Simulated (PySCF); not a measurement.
**¹⁷O chemical shifts**

PySCF 2.14.0 with density-fitted response routines calculation with NMR shieldings at PBE0/pcSseg-1/GIAO and geometry: GFN2-xTB; in vacuum, equivalent nuclei averaged, no relativistic terms, one conformer.

Shieldings were converted by a linear fit to measured shifts: ¹⁷O: δ = 266.70 − 0.911σ (rms 10.7 ppm, 155 shifts, 12.2 ppm with the 3 outliers that the fit left out vs liquid water, solution or neat liquid). A few per cent of atoms miss by over 2 rms, more outside the fitted compound classes.

Question: Give the ¹⁷O shifts of `C=[P@]1(C)C(C)=C1OC`, `CC#C[P@H](=O)C(C)C`, `C=CO[Si@@H](O)[C@@H]1CCN1`, `O=C(O)[C@H]1C[C@H](N[SiH3])C1`, `C=N[SiH2]C(=O)OC(C)C`, `CCO[Si@@H](O)[SiH2][SiH2]C`, `CC1=C(C)C[PH](=O)C1`.

Answer: 
```tsv
compound	environment	δ (ppm)
C=[P@]1(C)C(C)=C1OC	ether oxygen	71.3
CC#C[P@H](=O)C(C)C	P=O oxygen	42.6
[CH2:1]=[CH:2][O:3][Si@@H:4]([OH:5])[C@@H:6]1[CH2:7][CH2:8][NH:9]1	O3: oxygen bonded to C, Si	81.0
[CH2:1]=[CH:2][O:3][Si@@H:4]([OH:5])[C@@H:6]1[CH2:7][CH2:8][NH:9]1	O5: oxygen bonded to Si, H	-12.8
[O:1]=[C:2]([OH:3])[C@H:4]1[CH2:5][C@H:6]([NH:7][SiH3:8])[CH2:9]1	O1: carbonyl oxygen	369.0
[O:1]=[C:2]([OH:3])[C@H:4]1[CH2:5][C@H:6]([NH:7][SiH3:8])[CH2:9]1	O3: acid hydroxyl oxygen	143.2
[CH2:1]=[N:2][SiH2:3][C:4](=[O:5])[O:6][CH:7]([CH3:8])[CH3:9]	O5: ester carbonyl oxygen	403.7
[CH2:1]=[N:2][SiH2:3][C:4](=[O:5])[O:6][CH:7]([CH3:8])[CH3:9]	O6: ester alkoxy oxygen	213.4
[CH3:1][CH2:2][O:3][Si@@H:4]([OH:5])[SiH2:6][SiH2:7][CH3:8]	O3: oxygen bonded to C, Si	19.9
[CH3:1][CH2:2][O:3][Si@@H:4]([OH:5])[SiH2:6][SiH2:7][CH3:8]	O5: oxygen bonded to Si, H	4.7
CC1=C(C)C[PH](=O)C1	P=O oxygen	52.0
```

In solution the two oxygens of a carboxylic acid give one averaged line by proton exchange, and hydrogen bonding shields acid and N–H amide carbonyl oxygens by tens of ppm; neither is in these numbers.

Timing: 7 timed runs behind this (PBE0/pcSseg-1 NMR shielding; inputs of 19 to 22 atoms) took 41 s to 3.1 min of wall time each (median 76 s), on one thread of various AMD EPYC, Arm Neoverse and Intel Xeon processors (where recorded). Some hosts were shared with other jobs.
